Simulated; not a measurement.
Reactions of C$_{2}$H$_{3}$ClSe (`ClCC=[Se]`).

Isolated molecules relaxed with PBE0-D4/def2-TZVP; ΔE leaves out vibrations. CBS: MP2 limit from def2 TZ/QZ plus the TZ coupled-cluster correction, frozen cores. This one scheme is used for every species. DFT in def2-TZVPP. def2 core potentials past Kr. For Se, Te outer-core shells are correlated without core-valence functions, which leaves a few kJ/mol of doubt a bond. Scalar relativity is left out up to krypton. Each species was taken in one conformer, which may not be the lowest.

```json
{"reaction": "`ClCC=[Se]` + `CBN` → `CBNC=[Se]` + `CCl`", "PBE-D4 (kJ/mol)": "-34", "MP2/CBS(def2) (kJ/mol)": "-21", "B2PLYP (kJ/mol)": "-30", "PBE0-D4 (kJ/mol)": "-35", "CCSD(T)/CBS(def2) (kJ/mol)": "-22"}
{"reaction": "`ClCC=[Se]` + `FB[SiH2]S` → `FB(CCl)[SiH2]S` + `C=[Se]`", "PBE-D4 (kJ/mol)": "-33", "MP2/CBS(def2) (kJ/mol)": "-31", "B2PLYP (kJ/mol)": "-30", "PBE0-D4 (kJ/mol)": "-34", "CCSD(T)/CBS(def2) (kJ/mol)": "-35"}
{"reaction": "`ClCC=[Se]` + H₂ → `CCl` + `C=[Se]`", "PBE-D4 (kJ/mol)": "-30", "MP2/CBS(def2) (kJ/mol)": "-29", "B2PLYP (kJ/mol)": "-43", "PBE0-D4 (kJ/mol)": "-37", "CCSD(T)/CBS(def2) (kJ/mol)": "-39"}
{"reaction": "`ClCC=[Se]` + H₂Te → `[Se]=C[TeH]` + `CCl`", "PBE-D4 (kJ/mol)": "-25", "MP2/CBS(def2) (kJ/mol)": "-25", "B2PLYP (kJ/mol)": "-19", "PBE0-D4 (kJ/mol)": "-17", "CCSD(T)/CBS(def2) (kJ/mol)": "-16"}
```

Largest T1 diagnostic: 0.017, for `CBNC=[Se]`.

Wall-clock times of runs on species here (2 to 11 atoms): PBE-D4/def2-TZVPP single point (10 runs), 0.1 to 3.4 s each; PBE0-D4/def2-TZVP vibrational analysis (9 runs), 0.15 s to 7.5 min each. They ran on 2 to 4 threads of Arm Neoverse V1 or Arm Neoverse V2 (where recorded). Some hosts were shared, so the times are rough. The program was a development build.
